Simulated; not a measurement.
Consider the ligand exchange at a B–Br bond: `NB(S)Br` + CH₃OH → `COB(N)S` + HBr.

Gas-phase electronic energies from the program, PBE0-D4/def2-TZVP geometries. CCSD(T)/CBS adds triple-zeta CCSD(T) − MP2 to the extrapolated MP2 energy (def2 sets, frozen cores). This one scheme is used for every species. Functionals use def2-TZVPP. B3LYP here is the variant with VWN-RPA as its local correlation; programs differ in this. For Br outer-core shells are correlated without core-valence functions, which leaves a few kJ/mol of doubt a bond. Scalar relativity is left out up to krypton. Each species was taken in one conformer, which may not be the lowest.

```csv
level,ΔE (kJ/mol),difference from CCSD(T)/CBS
PBE-D4,-28.2,1.8
r2SCAN-D4,-33.6,-3.6
PBE0-D4,-29.0,1.0
B3LYP-D4,-36.7,-6.7
ωB97X-V,-34.0,-4.0
ωB97M-V,-34.6,-4.6
B2PLYP,-33.8,-3.8
PBE,-27.1,2.9
r2SCAN,-32.9,-2.9
PBE0,-28.0,2.0
B3LYP,-35.6,-5.6
HF/def2-TZVPP,-39.3,-9.3
MP2/def2-TZVPP,-27.1,2.9
SCS-MP2/def2-TZVPP,-30.0,0.0
CCSD/def2-TZVPP,-34.7,-4.7
CCSD(T)/def2-TZVPP,-33.5,-3.5
HF/def2-QZVPP,-40.6,-10.6
MP2/def2-QZVPP,-25.5,4.5
SCS-MP2/def2-QZVPP,-28.7,1.3
HF/CBS(def2),-40.7,-10.7
MP2/CBS(def2),-23.6,6.4
CCSD/CBS(def2),-31.2,-1.2
CCSD(T)/CBS,-30.0,0
```

Largest T1 diagnostic among the species: 0.012.

In def2-TZVPP, CCSD(T) changes the Hartree–Fock value by +5.7 kJ/mol (the triples alone add +1.2 kJ/mol) and MP2 changes it by +12.2 kJ/mol.

CCSD(T)/CBS has its own doubt, a few kJ/mol and more with outer-core shells, so smaller differences from it don't rank the levels.

Wall times of runs on species here (2 to 11 atoms): PBE-D4/def2-TZVPP single point (4 runs), 0.55 to 4.3 s each; B97M-V/def2-TZVPP single point (3 runs), 1.4 to 9.5 s each; wB97M-V/def2-TZVPP single point (4 runs), 1.5 to 12 s each; PBE0-D4/def2-TZVP vibrational analysis (3 runs), 3.5 s to 2.3 min each. They ran on 2 to 4 threads of AMD EPYC 7R13 or Arm Neoverse V1 (where recorded). Some hosts were shared, so the times are rough. The program was a development build.
